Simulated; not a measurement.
A run on CH6Al2Si with other settings.

```yaml
crystal:
  periodic: [false, false, false]
  atoms:
    - {symbol: Al, position_ang: [-0.149055, 1.589798, 0.546340]}
    - {symbol: C, position_ang: [0.827921, 0.047963, 0.292365]}
    - {symbol: Al, position_ang: [-1.059143, -0.845810, 0.475255]}
    - {symbol: Si, position_ang: [0.535637, -0.894018, -1.216130]}
    - {symbol: H, position_ang: [-1.693833, 0.843649, 0.261779]}
    - {symbol: H, position_ang: [-0.312587, 3.102438, 1.111131]}
    - {symbol: H, position_ang: [1.873432, -0.027552, 0.868703]}
    - {symbol: H, position_ang: [-1.989324, -1.543543, 1.490326]}
    - {symbol: H, position_ang: [0.682729, -0.153412, -2.535267]}
    - {symbol: H, position_ang: [1.405388, -2.170377, -1.256215]}
basis:
  gaussian: {orbitals: "6-31G*"}
total_charge: 1
magnetization: {spin_polarized: true, initial_magnetization: 1}
hamiltonian: {xc: {name: r2SCAN50}}
scf: {lower_state_search: full}
```

```sh
$ dft run in.yaml --threads 2 --pin off --events-out ev --progress --plain --max-ram 4352MiB
```

It prints (some lines left out):

```
Functional definition: r2SCAN50
829 factors; integrals over basis functions are off by at most 7.4e-4 eV
mean field evaluation 1: about -22183.0351 eV, gradient 4.1e1 eV
mean field evaluation 2: about -22183.0696 eV, gradient 4.1e1 eV
mean field evaluation 4: about -22191.6933 eV, gradient 4.3e0 eV
mean field evaluation 8: about -22191.8449 eV, gradient 1.8e-1 eV
mean field evaluation 16: about -22191.8467 eV, gradient 3.5e-3 eV
mean field evaluation 96: about -22191.8467 eV, gradient 2.3e-3 eV
mean field -22191.84674476 eV, -815.5353256961 hartree, gradient 5.9e-5 eV, S^2 0.757424; 5 other end points of the search recorded, 0 dependent functions left out
reference -22191.84675621 eV, -815.5353261166 hartree; 26, 25 occupied and 58, 59 virtual orbitals, 829 factors
Total energy: -22191.84675621 eV, -815.5353261166 hartree
```

Hardware: 2 threads of an Arm Neoverse V1 on a shared host. Wall time 20 s, peak host memory 0.31 GiB.
